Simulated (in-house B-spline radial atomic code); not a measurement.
Configurations of Cf⁸⁺, with energies counted from [Rn] 5f4. Method: Dirac-Hartree-Fock, average of configuration, Fermi nucleus of rms radius 5.84348 fm. Calculated with a B-spline radial code for spherical atoms. Energies include first-order Breit, QED and recoil terms.

Occupations are held fixed; configurations that lie above the ionisation limit could autoionise.

```csv
configuration,E - E(ref) (eV),highest orbital,its <r> (bohr)
[Xe] 4f14 5d10 5f5 6s2 6p5,9.014,5f7/2,0.9773
[Rn] 5f3 7s1,48.906,7s1/2,2.278
[Rn] 5f3 9d1,106.76,9d5/2,6.972
[Xe] 4f14 5d10 5f4 6s2 6p5 10g1,125.91,10g7/2,14.26
[Xe] 4f14 5d9 5f5 6s2 6p6,136.11,6p3/2,1.442
[Xe] 4f14 5d9 5f4 6s2 6p6 8p1,225.4,8p3/2,4.241
[Xe] 4f14 5d9 5f4 6s2 6p6 9s1,235.41,9s1/2,5.461
```

Task: Order these further configurations by energy, lowest first.
A. [Xe] 4f14 5d10 5f4 6s2 6p5 9g1
B. [Rn] 5f3 8s1
C. [Rn] 5f3 10p1
D. [Rn] 5f3 10s1
E. [Xe] 4f14 5d10 5f4 6s2 6p5 8d1

Result: B (82.015 eV), E (102.16 eV), D (107.82 eV), C (110.06 eV), A (123.04 eV).

Task: How far above the reference does [Xe] 4f14 5d10 5f4 6s2 6p5 7d1 lie?

Result: 84.002 eV; its least bound orbital is 7d5/2 with <r> = 3.226 bohr.

Task: How far above the reference does [Xe] 4f14 5d10 5f4 6s2 6p5 6d1 lie?

Result: 42.408 eV; its least bound orbital is 6d5/2 with <r> = 1.757 bohr.

Cost: 15 timed runs behind this took 1.6 to 2.4 s of wall time each (median 1.8 s), on one thread (processor not recorded).
